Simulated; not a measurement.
## Nudged elastic band run: B$_{9}$H$_{2}$SN$_{9}$

Input:

```yaml
crystal:
  lattice:
    - [7.53, 0.0, 0.0]
    - [-3.765, 6.521171, 0.0]
    - [0.0, 0.0, 13.0]
  atoms:
    - { symbol: B, position: [0.01136621, 0.00580643, 0.06316084] }
    - { symbol: "N", position: [0.23361436, 0.11707388, 0.06351792] }
    - { symbol: B, position: [0.01131886, 0.3393816, 0.0640578] }
    - { symbol: "N", position: [0.23364718, 0.45043021, 0.06416895] }
    - { symbol: B, position: [0.01129287, 0.67261477, 0.06332374] }
    - { symbol: "N", position: [0.23360882, 0.78373292, 0.0637834] }
    - { symbol: B, position: [0.34469491, 0.0059202, 0.06361621] }
    - { symbol: "N", position: [0.56694752, 0.11709953, 0.06377049] }
    - { symbol: B, position: [0.34477758, 0.33927414, 0.06325492] }
    - { symbol: "N", position: [0.56689675, 0.45036719, 0.06263898] }
    - { symbol: B, position: [0.34462193, 0.67265317, 0.06389709] }
    - { symbol: "N", position: [0.56702318, 0.78376521, 0.06393262] }
    - { symbol: B, position: [0.67808082, 0.00611195, 0.06363687] }
    - { symbol: "N", position: [0.90026691, 0.11704469, 0.06404786] }
    - { symbol: B, position: [0.67813757, 0.33940397, 0.06336885] }
    - { symbol: "N", position: [0.9002753, 0.45041401, 0.0635932] }
    - { symbol: B, position: [0.67829344, 0.67253521, 0.06286316] }
    - { symbol: "N", position: [0.90032531, 0.78378194, 0.06213358] }
    - { symbol: S, position: [0.68075042, 0.67247704, 0.34104751] }
    - { symbol: H, position: [0.67833391, 0.80930132, 0.27456144] }
    - { symbol: H, position: [0.50499825, 0.51951831, 0.30085578] }
basis:
  ecutwfc: 420.0
kpoints:
  mp_grid: { grid: [2, 2, 1] }
hamiltonian:
  xc: pbe
  dispersion: d3bj
scf:
  occupations: { method: gaussian, width: 0.02 }
  lower_state_search: "off"
neb:
  images: 5
  f_tol: 0.05
  initial_path: idpp
  max_iterations: 46
  optimiser: lbfgs
  final_atoms:
    - { symbol: B, position: [-0.00092672, -0.00464152, 0.0665643] }
    - { symbol: "N", position: [0.22174679, 0.10894273, 0.05984064] }
    - { symbol: B, position: [-0.00134078, 0.33200199, 0.06480278] }
    - { symbol: "N", position: [0.22183265, 0.44282163, 0.06761697] }
    - { symbol: B, position: [-0.00212243, 0.66530812, 0.06493443] }
    - { symbol: "N", position: [0.22147977, 0.77547381, 0.06108782] }
    - { symbol: B, position: [0.33234657, -0.00160285, 0.06071976] }
    - { symbol: "N", position: [0.55527923, 0.10922447, 0.06029301] }
    - { symbol: B, position: [0.33539529, 0.33164616, 0.06597148] }
    - { symbol: "N", position: [0.5540585, 0.44062445, 0.07181716] }
    - { symbol: B, position: [0.32539728, 0.66149482, 0.07191072] }
    - { symbol: "N", position: [0.55093869, 0.77986073, 0.10067309] }
    - { symbol: B, position: [0.66935991, 0.00534272, 0.07089287] }
    - { symbol: "N", position: [0.88792723, 0.10893893, 0.06697002] }
    - { symbol: B, position: [0.66539533, 0.33288982, 0.06418164] }
    - { symbol: "N", position: [0.88823012, 0.44247683, 0.06493957] }
    - { symbol: B, position: [0.6737568, 0.65619372, 0.11265435] }
    - { symbol: "N", position: [0.89020934, 0.77667566, 0.07271389] }
    - { symbol: S, position: [0.70143407, 0.65183617, 0.26734057] }
    - { symbol: H, position: [0.54200549, 0.7958399, 0.18062724] }
    - { symbol: H, position: [0.50948607, 0.49669834, 0.28729391] }
  order_check: true
```

Command:

```bash
$ dft run input.yaml --threads 1 --pin off --max-ram 3072MiB --backend cpu --events-out ev --progress --plain --runs-dir out
```

Output, in part (warnings, iteration lines):

```
NEB end point (image 0): max|allowed force component| = 5.607e-3 eV/Å (the criterion of neb.relax_end_points is 1.000e-2)
NEB end point (image 6): max|allowed force component| = 1.727e-2 eV/Å (the criterion of neb.relax_end_points is 1.000e-2)
NEB iter   1: max|band force component| = 2.693e0 eV/Å  barrier→ = 2.5589 eV  barrier← = 1.1170 eV  Δτ_max = 0.0557 Å  (51 SCF iters)
NEB iter   2: max|band force component| = 2.398e0 eV/Å  barrier→ = 2.2864 eV  barrier← = 0.8444 eV  Δτ_max = 0.2000 Å  (34 SCF iters)
NEB iter   3: max|band force component| = 2.356e0 eV/Å  barrier→ = 1.8555 eV  barrier← = 0.4136 eV  Δτ_max = 0.1202 Å  (38 SCF iters)
NEB iter   4: max|band force component| = 1.825e0 eV/Å  barrier→ = 1.7049 eV  barrier← = 0.2630 eV  Δτ_max = 0.0753 Å  (34 SCF iters)
NEB iter   5: max|band force component| = 8.484e-1 eV/Å  barrier→ = 1.6504 eV  barrier← = 0.2084 eV  Δτ_max = 0.0396 Å  (33 SCF iters)
NEB iter   6: max|band force component| = 5.731e-1 eV/Å  barrier→ = 1.6235 eV  barrier← = 0.1816 eV  Δτ_max = 0.0755 Å  (30 SCF iters)
NEB iter   7: max|band force component| = 6.231e-1 eV/Å  barrier→ = 1.5877 eV  barrier← = 0.1457 eV  Δτ_max = 0.0115 Å  (32 SCF iters)
NEB iter   8: max|band force component| = 3.742e-1 eV/Å  barrier→ = 1.5828 eV  barrier← = 0.1408 eV  CI = image 5  Δτ_max = 0.0087 Å  (27 SCF iters)
[... lines left out ...]
NEB iter  27: max|band force component| = 6.630e-2 eV/Å  barrier→ = 1.5414 eV  barrier← = 0.0994 eV  CI = image 5  Δτ_max = 0.0259 Å  (25 SCF iters)
```

The run converged. By the program's own check the climbing image is of a kind that is not told: the force calls were inconclusive, a negative curvature could not be distinguished from the path's own, the only one lies far off the path, or fixed occupations may fill a level only in part (lowest curvatures found: -3.24 and 0.29 eV/Å²). Limits of this set-up: slab without dipole correction.

Final band (atoms are numbered from 1 in the order of the input):

```csv
image,path coordinate (Å),energy (eV),S19–H20 (Å),N12–H20 (Å),B17–S19 (Å)
0,0.00,0.00,1.35,2.84,3.62
1,0.40,0.01,1.35,2.61,3.43
2,0.80,0.05,1.36,2.29,3.25
3,1.21,0.27,1.37,1.95,2.89
4,1.62,0.97,1.49,1.58,2.50
5,2.03,1.54,1.83,1.17,2.26
6,2.49,1.44,2.28,1.05,2.02
```

The run took 16 min on 1 thread of AMD EPYC 7B13 (Zen 3) (shared host), peak memory 1.2 GiB.
